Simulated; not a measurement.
Q: These are the eigenvalues of the occupied orbitals of an atom or ion with whole-number occupations (hartree). Calculated with a radial shooting solver on a logarithmic mesh with Libxc functionals: Dirac Kohn-Sham, PBE, spin-unpolarised, spherical densities, point nucleus.

orbital  eigenvalue
1s1/2     -3666.716
2s1/2     -781.3609
2p1/2     -757.8223
2p3/2     -661.4225
3s1/2     -287.5910
3p1/2     -277.6700
3p3/2     -254.0974
3d3/2     -239.1885
3d5/2     -234.0594

Which element is it, and in what charge state? The configuration may be excited. Open shells, if any, are shared by 2j + 1.

A: Z = 85, astatine, charge +60: At60+ in [Ar] 3d7. The list shows which subshells hold electrons but not how many an open one holds; the 1s level, -3666.7 hartree, gives Z - s = 85.6 by -(Z - s)^2/2, which with screening and relativity narrows Z to a few neighbours, and the depths of the outer levels then fix element, charge and occupations together.

Run time: the calculation behind this took 0.1 s of wall time on one thread (processor not recorded).
